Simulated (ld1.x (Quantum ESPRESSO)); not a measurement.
**An odd input for ld1.x (Quantum ESPRESSO) 7.5 (Pu (Z = 94))**

Command:

```bash
ld1.x < Pu.in > Pu.out
```

Input:

```
&input
   title='Pu', zed=94., rel=1, dft='PBE', iswitch=3,
   config='[Rn] 5f5 6d1 7s2 7p0',
   nld=4, rlderiv=4.05, eminld=-6.0, emaxld=5.0, deld=0.02
 /
 &inputp
   pseudotype=3, tm=.true., lloc=-1, rcloc=2.25,
   nlcc=.true., new_core_ps=.true., rcore=1.25,
   file_pseudopw='Pu.UPF', file_wfcaegen='ae.wfc', file_wfcncgen='nc.wfc', file_beta='beta', file_chi='chi', file_wfcusgen='us.wfc'
 /
8
6S  1  0   2.00   0.00  1.80  2.20  0.0
7S  2  0   2.00   0.00  1.80  2.20  0.0
6P  2  1   6.00   0.00  2.25  2.50  0.0
7P  3  1   0.00   0.00  2.50  2.25  0.0
6D  3  2   1.00   0.00  3.20  3.75  0.0
6D  3  2   0.00   0.60  3.20  3.75  0.0
5F  4  3   5.00   0.00  1.75  1.90  0.0
5F  4  3   0.00  -0.05  1.75  1.90  0.0
 &test
   configts(1)='5f5 6s2 6p6 6d1 7s2 7p0'
 /
```

Output:

```
Program LD1 v.7.5

 %%%%%%%%%%%%%%%%%%%%%%%%%%%%%%%%%%%%%%%%%%%%%%%%%%%%%%%%%%%%%%%%%%%%%%%%%%%%%%
     Error in routine read_psconfig (1):
     rcut or rcutus is wrong
 %%%%%%%%%%%%%%%%%%%%%%%%%%%%%%%%%%%%%%%%%%%%%%%%%%%%%%%%%%%%%%%%%%%%%%%%%%%%%%

     stopping ...
```

Question: This input was made by a single change from one that runs to its end. What was changed?

Answer: The change: rcut and rcutus of 7P swapped. The program refuses the input: "read_psconfig: rcut or rcutus is wrong".
